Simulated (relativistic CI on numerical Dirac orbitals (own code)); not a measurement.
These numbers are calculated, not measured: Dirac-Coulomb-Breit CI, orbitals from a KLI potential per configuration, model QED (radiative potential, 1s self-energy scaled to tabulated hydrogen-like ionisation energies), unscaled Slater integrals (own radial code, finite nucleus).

The strongest absorption lines from the ground level of an ion, among the configurations computed and to levels below about 354 eV (vacuum wavelength in nm, gf): 3.5144 (0.00024), 3.5426 (0.00022), 3.5475 (0.0003), 3.5498 (0.00066), 3.5531 (0.00036), 3.5704 (0.00031), 3.6300 (0.00033), 3.7162 (3.1).

**Question.** Which ion is it?
A. Ac²⁸⁺
B. Ac³⁰⁺
C. Ac³²⁺
D. Rn²⁷⁺

**Answer.** B. Ac³⁰⁺ has 59 electrons and the ground level 4s2 4p6 4d10 4f13 2F°_7/2; the strongest line goes to 4s2 4p6 4d9 4f14 2D_5/2. The pattern of lines fixes the number of electrons, and along that sequence the line energies rise steadily with the charge (about as its square where n changes within one kind of shell, about linearly where n is kept but much faster in heavy ions where fine structure, which grows about as Z⁴, sets the gap, and irregularly where shells cross), which fixes Z. Configurations outside the model, such as inner-shell arrays, can give stronger lines. At this charge energies of transitions that change n are usually good to better than 1 %, and those within a shell (Δn = 0) to a few per cent.

LS names give the leading component of a level, which can be under half, so a name can repeat, a term be missing and a line seem to break the LS rules.

The calculation behind this took 3.2 s (wall time) on one thread (processor not recorded).
